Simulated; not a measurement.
# Worked example: the barrier

An elementary step of CH6OSSi, singlet (CH₆OSSi ([CH3][O][SiH2][SH]) → CH₄OSi ([CH2]1[O][SiH2]1) + H₂S; bonds formed: Si1–C4, S2–H5; bonds broken: Si1–S2, C4–H5). “Start” is the structure reached by relaxing down from the saddle towards the reactants; PBE0-D4/def2-TZVP structures. The saddle:

Si1  (-0.288, 0.930, -0.002)
S2  (2.144, 0.130, 0.143)
O3  (-1.784, 0.247, -0.237)
C4  (-0.854, -0.865, -0.379)
H5  (0.706, -0.560, -0.169)
H6  (-0.212, 1.483, 1.361)
H7  (0.086, 1.772, -1.151)
H8  (2.044, -0.221, 1.435)
H9  (-0.995, -1.630, 0.386)
H10  (-0.846, -1.284, -1.387)
(Å)

Basis: def2-TZVPP and def2-QZVPP; cores frozen in the correlated methods.

Energies in eV:

| quantity | saddle | start |
| --- | --- | --- |
| Hartree–Fock, triple zeta (X = 3) | -21841.63485 | -21846.05827 |
| Hartree–Fock, quadruple zeta (X = 4) | -21842.35655 | -21846.77587 |
| MP2 correlation, X = 3 | -20.37987 | -19.45012 |
| MP2 correlation, X = 4 | -21.92337 | -20.97704 |
| CCSD(T) correlation, X = 3 | -22.41362 | -21.55643 |

(1) Work out the barrier at the basis limit: extrapolate Hartree–Fock as E(X) = E∞ + A exp(−7.88 √X) and the MP2 correlation as E(X) = E∞ + B X^−2.97 (the exponents that Neese and Valeev fitted for def2-TZVPP and QZVPP), then add CCSD(T) − MP2 in triple zeta.

T1 diagnostic: at most 0.014.

Results:

(1) Each step is linear, so take the differences first (saddle − start): Hartree–Fock 4.42342 (X = 3) and 4.41932 (X = 4); MP2 correlation -0.92975 and -0.94633; CCSD(T) correlation -0.85719.
Two points give E∞ = E(4) + w [E(4) − E(3)], with w = 1/(exp(7.88 (2 − √3)) − 1) = 0.1377 for Hartree–Fock and w = 1/((4/3)^2.97 − 1) = 0.7407 for the correlation.
Hartree–Fock: 4.41932 + 0.1377 × (-0.00410) = 4.4188 eV.
MP2 correlation: -0.94633 + 0.7407 × (-0.01658) = -0.9586 eV.
CCSD(T) − MP2: -0.85719 − (-0.92975) = 0.0726 eV.
Sum: 4.4188 + (-0.9586) + 0.0726 = 3.5328 eV, or 81.47 kcal/mol. Plain CCSD(T) in triple zeta gives 3.5662 eV, so the larger basis shifts the result by -0.0334 eV.

Labels in which every atom is bracketed show which atoms are joined, not bond orders.

For scale, one of the runs: CCSD(T)/def2-TZVPP, 230 basis functions, launched by `dft run in.yaml --threads 4 --pin off --events-out ev --progress --plain --max-ram 9574MiB`. The run took 57 s on 4 CPU threads of an Arm Neoverse V2 (shared host), with 3.7 GiB of host memory at its peak.
